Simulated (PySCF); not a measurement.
Al(Cl)2(OH)(NH3) (AlCl2H4NO), SMILES N.[OH][Al]([Cl])[Cl] (of its parts, which are bonded in the computed structure), neutral, multiplicity 1.

Coordinates come from a r2SCAN-D4/def2-SVP optimisation. The structure was generated by enumeration; whether it is a known compound was not checked. One conformer was computed; it need not be the lowest.

Calculation: B3LYP/def2-TZVP (PySCF).

Symmetry labels are those of the subgroup Cs that the program uses (full group Cs).

Computed valence orbital energies around the gap with their symmetry:
```json
[
 {"orbital": "HOMO−7", "symmetry": "A'", "energy (eV)": "-10.52"},
 {"orbital": "HOMO−6", "symmetry": "A\"", "energy (eV)": "-9.72"},
 {"orbital": "HOMO−5", "symmetry": "A'", "energy (eV)": "-9.20"},
 {"orbital": "HOMO−4", "symmetry": "A\"", "energy (eV)": "-8.57"},
 {"orbital": "HOMO−3", "symmetry": "A'", "energy (eV)": "-8.54"},
 {"orbital": "HOMO−2", "symmetry": "A'", "energy (eV)": "-8.41"},
 {"orbital": "HOMO−1", "symmetry": "A\"", "energy (eV)": "-8.28"},
 {"orbital": "HOMO", "symmetry": "A\"", "energy (eV)": "-7.90"},
 {"orbital": "LUMO", "symmetry": "A'", "energy (eV)": "-0.65"},
 {"orbital": "LUMO+1", "symmetry": "A'", "energy (eV)": "0.55"},
 {"orbital": "LUMO+2", "symmetry": "A\"", "energy (eV)": "1.37"},
 {"orbital": "LUMO+3", "symmetry": "A'", "energy (eV)": "1.49"}
]
```
